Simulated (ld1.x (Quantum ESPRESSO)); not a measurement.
PBE TM dataset for boron, scalar-relativistic all-electron reference.

- Element: B (Z = 5)
- Generator: ld1.x (Quantum ESPRESSO) 7.5
- Type: norm-conserving Troullier–Martins (Kleinman–Bylander form)
- Functional: PBE
- Relativity: scalar-relativistic
- Frozen core: [He]
- Valence charge: 3
- Reference configuration: 2s2 2p1
- Partial waves: 2s (bound): rc 1.60 bohr; 2p (bound): rc 3.75 bohr
- Local potential: the p channel
- Core correction: a·sin(br)/r model core, default radius (core density twice the valence density)

All-electron outer shells of the reference configuration (PBE, scalar-relativistic, ld1.x):

```csv
shell,level (eV),outermost node (bohr),outermost maximum (bohr)
1s,-180.59,–,0.21
2s,-9.44,0.46,1.52
2p,-3.61,–,1.57
```

Does the generator finish with these settings?

Yes, a potential is produced and its reference levels are reproduced.

Estimate the cutoffs (Ry, on a coarse ladder) from which the occupation-weighted sum of valence levels, in a spherical-Bessel basis at the reference potential, stays within 10 and 1 mRy of its value at 400 Ry.

18 Ry and 45 Ry.

Does the potential have ghost states?

No extra level below or beside the all-electron valence levels (s, p, d, f tested).

Which valence shell sets the plane-wave cutoff?

2s: its level needs 35 Ry to come within 1 mRy, against 12 Ry for 2p.

Tests: 2s2 2p0; 2s1 2p0; 2s2 2p0.5; 2s2 2p1.3; 2s1 2p1; 2s0 2p3; 2s1 2p2. Which has the largest error in its energy relative to the reference configuration, and how large is it?

2s1 2p0, with +541 meV (all-electron minus pseudo) on +33.64 eV.

Cost: the calculation behind this needed 1.6 s of wall time on one thread (processor not recorded).
